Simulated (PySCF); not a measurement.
Ligands exchanged one at a time, In Br-C2H5. All species are isolated molecules in the gas phase. One relaxed conformer stands for each flexible species; it need not be the lowest. Strings in code marks are SMILES.

The HOMO from two functionals at the same geometries (r2SCAN-D4/def2-SVP), both in PySCF: PBE-D3(BJ)/def2-TZVP and r2SCAN-D4/def2-TZVP. 

```
species                                                                       PBE-D3(BJ)/def2-TZVP (eV)
----------------------------------------------------------------------------  -------------------------
0 of 3 Br replaced by C2H5                                                                        -7.44
1 of 3 Br replaced by C2H5 (`[Br][In]([CH2]C)[Br]` (C–C–In–Br torsion 175°))                      -6.75
2 of 3 Br replaced by C2H5                                                                        -5.90
```

### Question
What does r2SCAN-D4/def2-TZVP give for each?

### Answer

- 0 of 3 Br replaced by C2H5: -7.79
- 1 of 3 Br replaced by C2H5 (`[Br][In]([CH2]C)[Br]` (C–C–In–Br torsion 175°)): -7.03
- 2 of 3 Br replaced by C2H5: -6.13
Over these rows, drawn at random from the members with no instability flagged (it was tested for open shells, ions and some series alone), PBE minus r2SCAN-D4: mean +0.29 eV, from +0.23 eV to +0.35 eV.
